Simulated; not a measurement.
`C[S][Ge][F]` + NH₃ → `C[S][Ge][NH2]` + H–F  (ligand exchange at a Ge–F bond)

Calculated with an electronic-structure code (gas phase, PBE0-D4/def2-TZVP geometries, no zero-point term in ΔE). CBS: MP2 limit from def2 TZ/QZ plus the TZ coupled-cluster correction, frozen cores. This one scheme is used for every species. DFT in def2-TZVPP. For Ge outer-core shells are correlated without core-valence functions, which leaves a few kJ/mol of doubt a bond. Scalar relativity is left out up to krypton. Each species was taken in one conformer, which may not be the lowest.

```
       level  ΔE (kJ/mol)
     ωB97M-V         54.3
      B2PLYP         55.2
        PBE0         50.6
HF/CBS(def2)         57.9
```

Problem. What does CCSD(T)/CBS give? (Best estimate.)

Solution. The program gave: +42.3 kJ/mol. The listed levels differ from it by 12.0, 12.9, 8.3, 15.6 kJ/mol.

Largest T1 diagnostic among the species: 0.015.

The D4 term adds −5.6 kJ/mol with B3LYP and −2.9 kJ/mol with PBE0; it sums over pairs of atoms, weighted by their polarisabilities, and B3LYP, whose exchange is more repulsive, gets the larger term. In def2-TZVPP, CCSD(T) changes the Hartree–Fock value by −12.8 kJ/mol (the triples alone add −0.5 kJ/mol) and MP2 changes it by −18.8 kJ/mol.

B3LYP here is the variant with VWN-RPA as its local correlation; programs differ in this.

CCSD(T)/CBS has its own doubt, a few kJ/mol and more with outer-core shells, so smaller differences from it don't rank the levels.

Wall times of runs on species here (2 to 9 atoms): PBE0-D4/def2-TZVPP single point (4 runs), 0.15 to 4.2 s each; PBE0-D4/def2-TZVP vibrational analysis (3 runs), 1.2 to 48 s each. They ran on 2 to 4 threads of AMD EPYC 7R13 or Intel Xeon Platinum 8488C (where recorded). Some hosts were shared, and the program was a development build.
